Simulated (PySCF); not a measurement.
**Au(pzH)I (SMILES [I][Au]<-[n]1ccc[nH]1): shieldings with and without spin–orbit coupling**

Geometry:
```csv
atom,x (Å),y (Å),z (Å)
Au1,-0.045,0.014,-2.601
N2,-0.054,0.049,-0.523
C3,-0.780,0.770,0.330
C4,-0.434,0.445,1.652
C5,0.550,-0.520,1.535
N6,0.742,-0.721,0.219
H7,-1.511,1.483,-0.045
H8,-0.847,0.858,2.568
H9,1.120,-1.068,2.282
H10,1.383,-1.359,-0.238
I11,-0.026,-0.037,-5.147
```

Level of theory for the GIAO shieldings: PBE0/pcSseg-1 (x2c-TZVPall-2c with s functions decontracted on Au, x2c-TZVPall-2c with s functions decontracted on I), gas phase, Gaussian nuclear model, structure from PBE0-D3(BJ)/def2-SVP (PySCF 2.14 with density-fitted X2C routines).

Isotropic shieldings, scalar-relativistic X2C:
| atoms | σ (ppm) |
| --- | --- |
| Au1 | 7115 |
| I11 | 5188 |
| N2 | -2.3 |
| N6 | 44.2 |
| C3 | 38.8 |
| C4 | 72.5 |
| C5 | 52.6 |
| H7 | 23.37 |
| H8 | 24.54 |
| H9 | 23.74 |
| H10 | 21.81 |

**Question.** What does spin–orbit coupling add to each value?

**Answer.** 
| atoms | place against the nearest atom past Zn | spin change | σ, full (ppm) |
| --- | --- | --- | --- |
| Au1 | itself | +5753 | 12868 |
| I11 | itself | +1183 | 6370 |
| N2 | bonded | -23.7 | -26.0 |
| N6 | 2 bonds away | +1.4 | 45.7 |
| C3 | 2 bonds away | +1.5 | 40.3 |
| C4 | 3 bonds away | -0.5 | 72.0 |
| C5 | 3 bonds away | +0.4 | 53.0 |
| H7 | 3 bonds away | -0.08 | 23.30 |
| H8 | 4 bonds away | -0.10 | 24.44 |
| H9 | 4 bonds away | -0.22 | 23.52 |
| H10 | 3 bonds away | -0.10 | 21.71 |

Spin change: spin–orbit X2C less spin-free X2C; at a heavy nucleus it also holds the spin-dependent field terms, which shield all compounds of the element alike (a few ppm at F already). Among H and C the largest spin change is at C3 (2 bonds away): shielded by 1.5 ppm, so its chemical shift falls against a spin-free estimate.

**Question.** How much does spin–orbit coupling lower the total energy, and what happens to the HOMO–LUMO gap?

**Answer.** With screened-nuclear spin–orbit coupling the energy falls by 545.6 eV, nearly all of it in the cores of the heavy atoms; the gap goes from 4.95 to 4.66 eV.

Run times: of two timed runs behind this (inputs of 11 atoms), the shorter needed 4.4 min of wall time and the longer 19 min, on one thread of Arm Neoverse V1. The hosts were shared, so the times are rough.
